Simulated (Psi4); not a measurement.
## MP2, SCS-MP2 and SOS-MP2 from spin components

System: trifluoromethane (CHF3), singlet, geometry from GFN2-xTB. Level: MP2/3-21G (Psi4 1.11). Sums are taken with unrounded values, so a last digit can differ.

The Psi4 input:
```
memory 2 GB

molecule mol {
0 1
  C     0.001846    0.001479    0.337026
  H     0.007891    0.006322    1.440843
  F     0.027274    1.242683   -0.133867
  F     1.061987   -0.646440   -0.131245
  F    -1.091368   -0.597932   -0.119665
}

set basis 3-21g
set reference rhf

energy('mp2')
print_variables()
```

It gave an SCF energy of -334.949714 Eh, a same-spin correlation energy of -0.115943 Eh and an opposite-spin one of -0.328054 Eh.

### Question
Work out the MP2, SCS-MP2 (6/5 and 1/3) and SOS-MP2 (1.3 and 0) correlation and total energies.

### Answer
MP2: -0.328054 + (-0.115943) = -0.443997 Eh, total -335.393711 Eh, as the program printed. SCS-MP2: 1.2 × (-0.328054) + (-0.115943)/3 = -0.432312 Eh, total -335.382026 Eh. SOS-MP2: 1.3 × (-0.328054) = -0.426470 Eh, total -335.376184 Eh. Opposite spins carry 74 % of the MP2 correlation; same-spin pairs are already kept apart by exchange.
